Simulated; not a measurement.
Series (H2AlX)2: r2SCAN-D4/def2-TZVP single points on relaxed structures, gas phase. Core potentials for I, no spin–orbit coupling. Binding counts from free atoms in the multiplicity of their measured ground term, without zero-point energy. A dash marks a value that wasn't run or was left out as unsound. The structures are stationary points that may keep the symmetry of their start. Remarks come from the PBE and PBE0 runs and from stability tests at other levels; not every state was tested. HOMO above LUMO (over both spins in singlets and doublets, within one spin in higher multiplets; at PBE or PBE0), or a gap under 0.15 eV within one spin, warns that the state may not be the lowest or that an electron is smeared out.

Question: Estimate the order by LUMO (eV), lowest first.
A. (H2Al-mu-Me)2 (C2H10Al2) (singlet)
B. (H2Al-mu-F)2 (Al2H4F2) (singlet)
C. (H2Al-mu-OH)2 (Al2O2H6) (singlet)
D. (H2Al-mu-Br)2 (Al2H4Br2) (singlet)
E. (H2Al-mu-Cl)2 (Al2H4Cl2) (singlet)
F. (H2Al-mu-SH)2 (Al2H6S2) (singlet)
G. (H2Al-mu-NH2)2 (Al2N2H8) (singlet)
H. (H2Al-mu-I)2 (Al2H4I2) (singlet)
I. (H2Al-mu-H)2 (Al2H6) (singlet)
J. (H2Al-mu-PH2)2 (Al2P2H8) (singlet)

Answer: J (-2.04), H (-1.74), I (-1.53), D (-1.41), E (-1.35), F (-1.25), B (-1.08), C (-0.87), G (-0.52), A (-0.45).

In full:

| species | atoms | state | geometry | HOMO (eV) | LUMO (eV) | gap (eV) | vertical IE (eV) | vertical triplet (eV) | binding per atom (eV) | point group (within 0.1 Å) | remarks |
| --- | --- | --- | --- | --- | --- | --- | --- | --- | --- | --- | --- |
| (H2Al-mu-Cl)2 (Al2H4Cl2) | 8 | singlet | r2SCAN-D4/def2-SVP | -7.47 | -1.35 | 6.12 | 9.93 | 5.60 | 2.87 | D2h | – |
| (H2Al-mu-I)2 (Al2H4I2) | 8 | singlet | PBE-D4/def2-SVP | -7.01 | -1.74 | 5.27 | 9.24 | 4.96 | 2.52 | – | – |
| (H2Al-mu-H)2 (Al2H6) | 8 | singlet | PBE0-D4/def2-TZVP | -7.67 | -1.53 | 6.14 | 10.34 | 5.59 | 2.52 | D2h | – |
| (H2Al-mu-F)2 (Al2H4F2) | 8 | singlet | PBE0-D4/def2-SVP | -7.65 | -1.08 | 6.56 | 10.29 | 6.01 | 3.34 | D2h | – |
| (H2Al-mu-Br)2 (Al2H4Br2) | 8 | singlet | PBE0-D4/def2-SVP | -7.32 | -1.41 | 5.91 | 9.69 | 5.41 | 2.72 | D2h | – |
| (H2Al-mu-OH)2 (Al2O2H6) | 10 | singlet | r2SCAN-D4/def2-SVP | -6.81 | -0.87 | 5.94 | 9.37 | 5.47 | 3.41 | C2h | – |
| (H2Al-mu-SH)2 (Al2H6S2) | 10 | singlet | B3LYP-D4/def2-SVP | -7.47 | -1.25 | 6.22 | 9.90 | 5.86 | 2.89 | C2v | gap within one spin near zero at PBE or PBE0 (+1 doublet), HOMO above LUMO (+1 doublet), gap within one spin near zero at PBE or PBE0 (triplet) |
| (H2Al-mu-NH2)2 (Al2N2H8) | 12 | singlet | PBE0-D4/def2-SVP | -7.00 | -0.52 | 6.48 | 9.53 | – | 3.24 | D2h | gap within one spin near zero at PBE or PBE0 (+1 doublet), HOMO above LUMO (+1 doublet), gap within one spin near zero at PBE or PBE0 (triplet), HOMO above LUMO (triplet) |
| (H2Al-mu-PH2)2 (Al2P2H8) | 12 | singlet | PBE0-D4/def2-SVP | -6.63 | -2.04 | 4.59 | 8.93 | 4.21 | 2.71 | D2h | – |
| (H2Al-mu-Me)2 (C2H10Al2) | 14 | singlet | PBE-D4/def2-SVP | -7.21 | -0.45 | 6.76 | 9.71 | 6.34 | 3.28 | C2h | gap within one spin near zero at PBE or PBE0 (+1 doublet), gap within one spin near zero at PBE or PBE0 (triplet) |
| (H2Al-mu-OMe)2 (C2H10Al2O2) | 16 | singlet | PBE-D4/def2-SVP | -6.71 | -0.85 | 5.86 | – | 5.43 | 3.66 | – | gap within one spin near zero at PBE or PBE0 (+1 doublet), HOMO above LUMO (+1 doublet) |
| (H2Al-mu-PSiH3)2 (Al2Si4P2H16) | 24 | singlet | PBE0-D4/def2-SVP | -6.50 | -1.66 | 4.84 | – | 4.57 | 2.95 | – | – |

The gap (eV) runs from 4.59 ((H2Al-mu-PH2)2) to 6.76 ((H2Al-mu-Me)2). The vertical IE (eV) runs from 8.93 ((H2Al-mu-PH2)2) to 10.34 ((H2Al-mu-H)2). The vertical triplet (eV) runs from 4.21 ((H2Al-mu-PH2)2) to 6.34 ((H2Al-mu-Me)2).

Wall time of the runs, where recorded: PBE0-D4/def2-TZVP single point (12 runs, 8 to 24 atoms), 1 to 7 s each; r2SCAN-D4/def2-TZVP single point (33 runs, 8 to 24 atoms), 1.5 to 32 s each; PBE0-D4/def2-TZVP relaxation (8 atoms), 6.5 s; PBE0-D4/def2-SVP relaxation (5 runs, 8 to 24 atoms), 3.7 to 55 s each; PBE-D4/def2-SVP relaxation (3 runs, 8 to 16 atoms), 7 to 12 s each; B3LYP-D4/def2-SVP relaxation (10 atoms), 12 s; r2SCAN-D4/def2-SVP relaxation (2 runs, 8 to 10 atoms), 13 to 28 s each. They ran on 4 threads of various AMD EPYC, Arm Neoverse and Intel Xeon processors. Launch command of the longest: `dft run in.yaml --threads 4 --pin off --events-out ev --progress --plain --max-ram 6963MiB`. Each time covers all that its run computed. The hosts were shared, and the program was a development build.
